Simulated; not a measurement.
Input:

Input:
```yaml
crystal:
  periodic: [false, false, false]
  atoms:
    - {symbol: C, position_ang: [-2.35417190, 0.07608942, -0.07374204]}
    - {symbol: C, position_ang: [-1.13845496, 0.18525793, 0.47864528]}
    - {symbol: C, position_ang: [0.10161686, -0.69758492, 0.18502119]}
    - {symbol: C, position_ang: [1.30038884, 0.05204366, -0.18558989]}
    - {symbol: N, position_ang: [2.22369139, 0.68716770, -0.46635726]}
    - {symbol: H, position_ang: [-2.33933676, -0.74094104, -0.83540601]}
    - {symbol: H, position_ang: [-0.91162219, 0.93051683, 1.25082103]}
    - {symbol: H, position_ang: [-0.14448421, -1.38124696, -0.63127198]}
    - {symbol: H, position_ang: [0.37333025, -1.31333932, 1.05435056]}
basis:
  gaussian:
    orbitals: cc-pVTZ-DK
total_charge: -1
magnetization: {spin_polarized: false}
correlation: {method: ccsd_t, electrons: outside_noble_gas}
```

What final total energy does it print?

-209.21051 Eh (X2C-CCSD(T)/cc-pVTZ-DK). The basis has 206 functions. The run takes very roughly 3 core-minutes.
